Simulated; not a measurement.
Results of a calculation; reference values are marked as such.
Species: Hs5+. Configuration: [Rn] 5f14 6d3.

Level of theory: scalar-relativistic Kohn-Sham, B86b exchange with PBE correlation, spin-polarised, spherical densities, finite nucleus; open shells are filled with parallel spins first (spin-orbit coupling, left out, can overturn this in heavy ions); Fermi nuclear charge, rms radius 5.97 fm (estimated from 0.836 A^(1/3) + 0.57 fm) (a radial shooting solver on a logarithmic mesh with Libxc functionals).

Energy parts (eV):
part                       energy
total                 -1157088.06
kinetic                1486118.65
electron-nucleus      -3037167.58
Hartree                 411290.78
exchange-correlation    -17329.92

Orbitals (lengths in bohr, moments of r in powers of bohr; r(90%) holds 90 % of the orbital's charge):
| orbital | occ. | eigenvalue (eV) | <r^4> | r(90%) | <r> | <1/r> |
|---|---|---|---|---|---|---|
| 1s down | 1 | -174195.2 | 7.842e-08 | 0.0199 | 0.01051 | 170.6 |
| 1s up | 1 | -174195.2 | 7.842e-08 | 0.0199 | 0.01051 | 170.6 |
| 2s up | 1 | -34877.38 | 9.791e-06 | 0.0696 | 0.04408 | 40.31 |
| 2s down | 1 | -34877.27 | 9.791e-06 | 0.0696 | 0.04408 | 40.31 |
| 2p up | 3 | -26887.19 | 0.00001107 | 0.0717 | 0.04358 | 29.84 |
| 2p down | 3 | -26887.09 | 0.00001107 | 0.0717 | 0.04358 | 29.84 |
| 3s up | 1 | -9288.279 | 0.0003465 | 0.169 | 0.1147 | 14.50 |
| 3s down | 1 | -9288.244 | 0.0003465 | 0.169 | 0.1147 | 14.50 |
| 3p up | 3 | -7143.817 | 0.0004872 | 0.185 | 0.1231 | 11.65 |
| 3p down | 3 | -7143.781 | 0.0004872 | 0.185 | 0.1231 | 11.65 |
| 3d up | 5 | -5737.142 | 0.0003890 | 0.175 | 0.1133 | 10.56 |
| 3d down | 5 | -5737.069 | 0.0003890 | 0.175 | 0.1133 | 10.56 |
| 4s up | 1 | -2633.449 | 0.006527 | 0.350 | 0.2449 | 6.352 |
| 4s down | 1 | -2633.362 | 0.006527 | 0.350 | 0.2449 | 6.352 |
| 4p up | 3 | -1938.310 | 0.01018 | 0.392 | 0.2719 | 5.269 |
| 4p down | 3 | -1938.234 | 0.01018 | 0.392 | 0.2719 | 5.269 |
| 4d up | 5 | -1402.404 | 0.01240 | 0.413 | 0.2808 | 4.727 |
| 4d down | 5 | -1402.311 | 0.01240 | 0.413 | 0.2808 | 4.727 |
| 4f up | 7 | -889.6193 | 0.01162 | 0.408 | 0.2679 | 4.376 |
| 4f down | 7 | -889.5311 | 0.01162 | 0.408 | 0.2679 | 4.377 |
| 5s up | 1 | -695.6592 | 0.09793 | 0.685 | 0.4875 | 2.989 |
| 5s down | 1 | -695.4422 | 0.09796 | 0.686 | 0.4875 | 2.989 |
| 5p up | 3 | -467.2046 | 0.1746 | 0.793 | 0.5600 | 2.477 |
| 5p down | 3 | -467.0200 | 0.1746 | 0.793 | 0.5601 | 2.477 |
| 5d up | 5 | -275.9476 | 0.3115 | 0.919 | 0.6367 | 2.104 |
| 5d down | 5 | -275.7666 | 0.3103 | 0.918 | 0.6364 | 2.105 |
| 6s up | 1 | -162.1821 | 1.901 | 1.44 | 1.022 | 1.322 |
| 6s down | 1 | -161.1685 | 1.859 | 1.43 | 1.017 | 1.330 |
| 6p up | 3 | -104.0200 | 4.583 | 1.80 | 1.267 | 1.028 |
| 6p down | 3 | -102.1087 | 4.473 | 1.79 | 1.258 | 1.038 |
| 5f up | 7 | -100.5482 | 0.9679 | 1.22 | 0.7982 | 1.631 |
| 5f down | 7 | -100.0860 | 0.9342 | 1.21 | 0.7935 | 1.639 |
| 6d up | 3 | -57.8006 | 15.41 | 2.45 | 1.693 | 0.7477 |
| 6d down | 0 | -55.2399 | 15.59 | 2.46 | 1.693 | 0.7502 |
| 7s up | 0 | -54.2253 | 39.43 | 3.08 | 2.200 | 0.5847 |
| 7s down | 0 | -51.9110 | 40.50 | 3.10 | 2.215 | 0.5783 |
| 7p up | 0 | -39.7071 | 93.38 | 3.82 | 2.731 | 0.4671 |
| 6f up | 0 | -27.2902 | 123.6 | 4.15 | 2.848 | 0.4321 |
| 7d up | 0 | -26.5924 | 282.3 | 5.03 | 3.590 | 0.3590 |

The highest occupied level is 6d up at -57.801 eV. For comparison, the ionisation energy in NIST's Atomic Spectra Database is 64.0 eV (semi-empirical). In exact Kohn-Sham theory the highest level is minus the ionisation energy, but local and semilocal functionals leave it too shallow, through self-interaction and a potential that decays too fast; potentials with the right tail come closer. Summed over all electrons, <r^2> = 43.27 bohr^2, which gives a Langevin (diamagnetic) susceptibility term of -34.3 x 10^-6 cm^3/mol. The density falls to 0.001 e/bohr^3 at r = 3.21 bohr. The electron density at the nucleus is 2.821e+07 e/bohr^3 (large components only). Spin moment in Bohr magnetons: 3.

The run behind this took 0.42 s of wall time on one thread (processor not recorded).
